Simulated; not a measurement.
HAlF, SMILES `[F][AlH-]` (charge -1, multiplicity 3).

Cartesian coordinates (Å):
```xyz
3

F      1.4386    -0.2581     0.0000
Al    -0.0606     0.6028     0.0000
H     -1.3780    -0.3448     0.0000
```
Charge -1, spin multiplicity 3.

Question: Give the CASSCF energy (equal to the ROHF energy for a triplet in this active space) and the corrected energy for frozen-core SC-NEVPT2@CASSCF(2e,2o)/aug-cc-pVTZ // B3LYP-D3(BJ)/def2-TZVPD run with an electronic-structure code.

Answer: 
| Quantity | Result |
|---|---|
| CASSCF energy | -342.0206 Ha |
| corrected energy | -342.3528 Ha |
